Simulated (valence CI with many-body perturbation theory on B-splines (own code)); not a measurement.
The numbers below are computed, except where a source is named.
## Ts⁶⁷⁺: magnetic and hyperfine properties of the levels

Method: configuration interaction combined with many-body perturbation theory (CI+MBPT): four valence electrons over a frozen Dirac-Fock core [Kr] 4d10, a basis of 7 s, 7 p, 7 d, 7 f, 4 g, 2 h functions for each j, with the one-electron correlation potential Σ1 (screened to all orders), the two-electron term Σ2, the three-electron term Σ3, Breit, model QED; selected single and double excitations, second order for the rest, scaled by the run's own slope (own B-spline code, finite nucleus).

The last digits are not significant, and no measured levels were compared; by estimate large intervals hold to a few tenths of a per cent, small ones and those within an open d or f shell to about a per cent. The list stops below the first excitations out of the core. The start configuration was taken from a lighter ion of the sequence.

A/g_I is the dipole constant over the nuclear g factor μ/I (μ in nuclear magnetons, uniformly magnetised nucleus), B/Q the quadrupole constant per barn. Both hold the static response of the core; the bare values leave it out. Large factors of s and p1/2 electrons are usually good to 5 to 10 %; those of open d and f shells near neutrality can be off by tens of per cent, and small factors of p3/2, d and f electrons come from cancelling terms and can be off by a factor of two or in sign, in half-filled shells by more. B is blank for J = 1/2, where it vanishes, and for nearly pure S terms. Energies count from the lowest level. Levels with J = 0 are left out.

Levels are named by their leading jj configuration (3d3/2^4 stands for four electrons in 3d with j = 3/2), which in mixed levels can hold well under half, so a name can repeat and another be missing. Letters in brackets count levels of one name in rising energy.

```csv
Level,E (cm⁻¹),g,A/g_I (MHz),A/g_I bare,B/Q (MHz/b),B/Q bare
(4f5/2^4) J=4,0,0.804,35500,35100,-31000,-27600
(4f5/2^4) J=2,62936,0.845,34400,34600,24500,21800
(4f5/2^3 4f7/2) J=5 [a],407580,0.950,27000,27600,-21500,-19200
(4f5/2^3 4f7/2) J=4 [a],441400,0.935,28700,29400,-26900,-23400
(4f5/2^3 4f7/2) J=1 [a],459860,0.291,67500,64200,5540,4790
(4f5/2^3 4f7/2) J=6 [a],466830,0.956,27100,27900,850,488
(4f5/2^3 4f7/2) J=7,471900,0.969,26600,27600,21600,18500
(4f5/2^3 4f7/2) J=8,475290,0.979,26100,27200,43100,36900
(4f5/2^3 4f7/2) J=3 [a],476290,0.925,29400,30200,-27400,-23900
(4f5/2^3 4f7/2) J=2 [a],481280,0.789,37000,36700,-11400,-9680
(4f5/2^3 4f7/2) J=3 [b],490740,1.074,19900,21400,30600,26800
(4f5/2^3 4f7/2) J=2 [b],508640,1.248,10500,13500,-12800,-11900
(4f5/2^3 4f7/2) J=5 [b],531150,1.028,23000,24300,7570,5720
(4f5/2^3 4f7/2) J=4 [b],569550,1.087,19500,21200,37300,32100
(4f5/2^3 4f7/2) J=1 [b],603090,1.489,-6330,-2570,9760,8380
(4f5/2^3 4f7/2) J=6 [b],634360,1.023,23500,24900,44900,38600
(4f5/2^3 4f7/2) J=4 [c],638740,1.044,22100,23600,16100,13900
(4f5/2^3 4f7/2) J=3 [c],676000,1.102,18300,20100,8250,6870
(4f5/2^3 4f7/2) J=5 [c],677540,1.054,22000,23800,71900,63000
(4f5/2^3 4f7/2) J=2 [c],679290,1.200,11800,14100,33600,29500
(4f5/2^2 4f7/2^2) J=6 [a],846830,1.026,22300,23400,-12500,-11200
(4f5/2^2 4f7/2^2) J=7 [a],881970,1.038,22100,23500,4470,3470
(4f5/2^2 4f7/2^2) J=8 [a],893910,1.046,22000,23500,21600,18000
(4f5/2^2 4f7/2^2) J=5 [a],903290,1.080,19200,20700,-11500,-10500
(4f5/2^2 4f7/2^2) J=4 [a],903710,0.989,25500,26700,-26000,-22400
(4f5/2^2 4f7/2^2) J=2 [a],914740,0.980,25600,26600,3930,3110
(4f5/2^2 4f7/2^2) J=3 [a],919630,0.963,26500,27300,-19500,-17000
(4f5/2^2 4f7/2^2) J=9,932120,1.025,23000,24300,60100,52100
(4f5/2^2 4f7/2^2) J=1 [a],932710,0.996,25200,26400,-3620,-3320
(4f5/2^2 4f7/2^2) J=2 [b],935130,1.325,4280,7260,4870,4230
(4f5/2^2 4f7/2^2) J=8 [b],940670,1.006,24100,25200,32100,28300
(4f5/2^2 4f7/2^2) J=4 [b],947210,1.202,11800,14000,9740,7710
(4f5/2^2 4f7/2^2) J=6 [b],957620,1.018,23500,24700,-54.7,-53.7
(4f5/2^2 4f7/2^2) J=4 [c],960210,1.101,17300,18700,19700,17300
(4f5/2^2 4f7/2^2) J=5 [b],960800,1.019,23900,25300,-7470,-6520
(4f5/2^2 4f7/2^2) J=2 [c],962310,0.719,42200,41700,2050,2290
(4f5/2^2 4f7/2^2) J=7 [b],970430,1.022,23600,25000,19900,17400
(4f5/2^2 4f7/2^2) J=3 [b],971190,1.162,13900,15700,14000,12200
```

Timing: the run behind this took 84 s of wall time on one thread of Intel Xeon at 2.3 GHz. The host was shared with other jobs, which can slow a run.
